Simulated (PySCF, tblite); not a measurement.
Isomers of C4H4FO2 (doublet state). Computed values, GFN2-xTB/tblite, gas phase, harmonic and unscaled. Against measured fundamentals such values can be off by several per cent, at times by over 20. One conformer each. Open shells enter through the occupations alone, without spin polarisation, and single modes of such species can be off by tens of per cent.

Electronic energies: B3LYP/pcH-1 single points on the GFN2-xTB geometries (PySCF, gas phase).

```csv
SMILES,"electronic energy, lowest = 0 (kcal/mol)"
O=C/C(F)=C\[CH]O,0.0
C[C@@H]1O[C@]1(F)[C]=O,30.9
[CH2][C@@H]1O[C@]1(F)C=O,39.6
```

**Question.** How do GFN2-xTB zero-point energies change the relative energies?

**Answer.** 
```
                  SMILES  ZPE (kcal/mol)  of it from modes above 1550 cm⁻¹  electronic (kcal/mol)  with ZPE, lowest = 0 (kcal/mol)  lowest mode (cm⁻¹)  rings
        O=C/C(F)=C\[CH]O            45.0                              22.3                    0.0                              0.0                 156      0
  C[C@@H]1O[C@]1(F)[C]=O            45.5                              20.1                   30.9                             31.4                  97      1
[CH2][C@@H]1O[C@]1(F)C=O            43.7                              19.8                   39.6                             38.3                 117      1
```

The zero-point energies span 1.8 kcal/mol, from `[CH2][C@@H]1O[C@]1(F)C=O` to `C[C@@H]1O[C@]1(F)[C]=O`. The order is unchanged.

**Question.** And how do the electronic energies of GFN2-xTB itself compare?

**Answer.** `O=C/C(F)=C\[CH]O` 0.0; `C[C@@H]1O[C@]1(F)[C]=O` 22.8; `[CH2][C@@H]1O[C@]1(F)C=O` 29.4 kcal/mol, lowest = 0. Against the energies above, taken from the same isomer `O=C/C(F)=C\[CH]O`, the largest difference is 10.2 kcal/mol.

**Question.** What do entropy and thermal enthalpy add at 298.15 K and 1 bar (rigid rotor, harmonic oscillator, one conformer each)?

**Answer.** 
| SMILES | point group | symmetry number | S (cal/(mol K)) | H − H(0) (kcal/mol) | ZPE + H − H(0) − TS (kcal/mol) |
| --- | --- | --- | --- | --- | --- |
| O=C/C(F)=C\[CH]O | Cs | 1 | 84.3 | 5.07 | 24.9 |
| C[C@@H]1O[C@]1(F)[C]=O | C1 | 1 | 84.4 | 5.08 | 25.4 |
| [CH2][C@@H]1O[C@]1(F)C=O | C1 | 1 | 83.0 | 5.01 | 24.0 |

S holds R ln(2S + 1) for the spin.

Wall-clock times with 11 atoms in the input: PySCF (3 runs), 27 to 81 s each. They ran on one thread of Intel Xeon 6975P-C or Intel Xeon at 2.5 GHz. The times give a sense of scale. The hosts were shared, so the times are rough.
